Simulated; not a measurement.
The numbers below are computed, except where a source is named.
The calcium ion Ca4+, 16 electrons, occupied as [Ne] 3s2 3p4. Code: a radial shooting solver on a logarithmic mesh with Libxc functionals. Model: scalar-relativistic Kohn-Sham, PBE, spin-polarised, spherical densities, finite nucleus; open shells are filled with parallel spins first; Fermi nuclear charge, rms radius 3.4776 fm.

Unscreened Slater integrals over Kohn-Sham orbitals (hartree). They are taken over the spin-up orbitals.

integral,value
"F0(3p,3p)",0.77956
"F2(3p,3p)",0.39708
"F0(3p,3s)",0.79990
"G1(3p,3s)",0.53584
"F0(3p,2p)",1.0513
"F2(3p,2p)",0.20803
"G0(3p,2p)",0.083720
"G2(3p,2p)",0.086183
"F0(3s,3s)",0.82236
"F0(3s,2p)",1.0874
"G1(3s,2p)",0.090860
"F0(2p,2p)",2.7996
"F2(2p,2p)",1.3086

Derived for the open shells (J is the average intra-shell exchange parameter used in DFT+U). 3p: J = F2/5 = 0.07942 hartree; in LS coupling 1D lies 6 F2/25 = 0.09530 hartree above 3P.

Time and hardware: the run behind this needed 0.13 s of wall time on one thread (processor not recorded).
